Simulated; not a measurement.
Gas-phase electronic energies from the program, PBE0-D4/def2-TZVP geometries. CCSD(T)/CBS adds triple-zeta CCSD(T) − MP2 to the extrapolated MP2 energy (def2 sets, frozen cores). This one scheme is used for every species, atoms too. DFT in def2-TZVPP. Open shells (•) are unrestricted, without spin–orbit coupling. Spin–orbit coupling would lower the free atoms: a little for F. Scalar relativity is left out up to krypton. One conformer a species, not always the lowest.

Reaction (atomization): `N[PH][Zn][F]` → F• + 3 H• + N• + P• + Zn (atom)

| level | ΔE (kJ/mol) |
| --- | --- |
| PBE-D4 | 2005.2 |
| B2PLYP | 1917.9 |
| PBE | 1992.6 |
| BLYP | 1937.8 |
| r2SCAN0 | 1892.6 |
| BHLYP | 1842.0 |
| MP2/def2-SVP | 1754.3 |
| SCS-MP2/def2-TZVPP | 1897.9 |

Task: What does CCSD(T)/CBS give? (An estimate is asked.)

Result: Computed: +1948.7 kJ/mol. The listed levels differ from it by 56.5, -30.8, 43.9, -10.9, -56.1, -106.7, -194.4, -50.8 kJ/mol.

Largest T1 diagnostic among the species: 0.017.

At CCSD(T), def2-SVP lies −236.8 kJ/mol from the extrapolated value and def2-TZVPP −93.5 kJ/mol: correlation converges slowly with the basis, and small sets miss more of it in the bonded molecule than in its fragments. From r2SCAN to r2SCAN0 (25 % exact exchange), in def2-TZVPP and without D4, ΔE moves by −58.1 kJ/mol: exact exchange takes away binding that semilocal exchange gives to molecules. The D4 term adds +20.6 kJ/mol with B3LYP and +10.6 kJ/mol with PBE0; it sums over pairs of atoms, weighted by their polarisabilities, and B3LYP, whose exchange is more repulsive, gets the larger term.

B3LYP here is the variant with VWN-RPA as its local correlation; programs differ in this.

For atomizations the MP2-based limit and the directly extrapolated one differ by several kJ/mol either way, and by 10 to 25 for some Ge, Se and Sn compounds, so smaller differences from it don't rank the levels.

Wall-clock times of runs on species here (7 atoms): PBE-D4/def2-TZVPP single point, 3.3 s; PBE0-D4/def2-TZVPP single point, 4.9 s; PBE0-D4/def2-TZVP relaxation, 2.1 min; PBE0-D4/def2-TZVP vibrational analysis, 2.5 min. They ran on 2 threads of Arm Neoverse V1. The hosts were shared with other jobs. The program was a development build.
